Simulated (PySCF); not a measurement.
These compounds are isomers of formula C$_{6}$H$_{10}$OSi$_{2}$.

A. `C#C[Si@@H](C=C)C(=C)O[SiH3]`
B. `C1=C(CC=C)[SiH2][SiH2]C1=O`
C. `[SiH2](/C=C\[SiH3])C1=CC=CO1`

Spectrum 1. ¹H NMR (400 MHz, computed): δ 7.84 (m, 1H), 7.54 (m, 1H), 7.44 (m, 1H), 7.20 (m, 1H), 6.80 (m, 1H), 5.09 (d, 2H), 4.20 (d, 3H). ¹³C{¹H} NMR (computed): δ 158.2 (CH), 155.7 (C), 153.4 (CH), 153.0 (CH), 128.6 (CH), 117.3 (CH).

Spectrum 2. ¹H NMR (400 MHz, computed): δ 6.59 (m, 1H), 6.47 (m, 1H), 6.23 (m, 1H), 5.34 (br s, 1H), 5.05 (br s, 1H), 4.93 (s, 3H), 4.87 (m, 1H), 1.95 (d, 1H). ¹³C{¹H} NMR (computed): δ 168.5 (C), 145.0 (CH2), 140.2 (CH), 108.6 (CH2), 103.9 (CH), 87.8 (C).

Spectrum 3. ¹H NMR (400 MHz, computed): δ 6.89 (s, 1H), 5.80 (m, 1H), 5.68 (m, 1H), 5.54 (m, 1H), 4.32 (m, 2H), 3.86 (m, 2H), 3.49 (d, 2H). ¹³C{¹H} NMR (computed): δ 236.4 (C), 182.0 (C), 160.3 (CH), 144.8 (CH), 125.7 (CH2), 50.8 (CH2).

Relativity neglected, one computed conformer, no solvent model, fast rotation and ring inversion assumed for equivalent nuclei. Structure optimised with GFN2-xTB; PBE0/pcSseg-1 with gauge-including orbitals; PySCF 2.14.

Referencing at the same level of theory: ¹H (σ = 31.72 ppm), ¹³C (σ = 186.93 ppm) vs TMS. Where no couplings were computed, multiplicities follow the n + 1 count of equivalent neighbours, and m marks all less simple cases (inequivalent or close neighbours, rings, F or P nearby). Shifts are as computed. Against solution values, carbons near 30 ppm lie about +3 ppm off and those near 130 ppm about +5 ppm. Of 1211 compounds with measured shifts, 218 miss one by over three times the rms of a fit or turn the order of signals round; such compounds aren't used in these exercises.

Which spectrum belongs to which compound?

Answers

1–C, 2–A, 3–B.

- Spectrum 1 (C): 6 ¹³C signals; δC 158.2 is an alkene CH; δC 153.4 is an alkene CH.
- Spectrum 2 (A): 6 ¹³C signals; δC 168.5 is an alkene carbon bearing oxygen; δC 145.0 is a terminal =CH2 carbon.
- Spectrum 3 (B): 6 ¹³C signals; δC 182.0 is a β carbon of a C=C–C=O unit; δC 160.3 is an α carbon of a C=C–C=O unit.

Cost: 3 timed runs behind this (PBE0/pcSseg-1 NMR shielding; inputs of 19 atoms) needed 36 s to 3.2 min of wall time each, on one thread of Arm Neoverse V1 or Intel Xeon at 2.5 GHz (where recorded). Some hosts were shared with other jobs, which can slow a run.
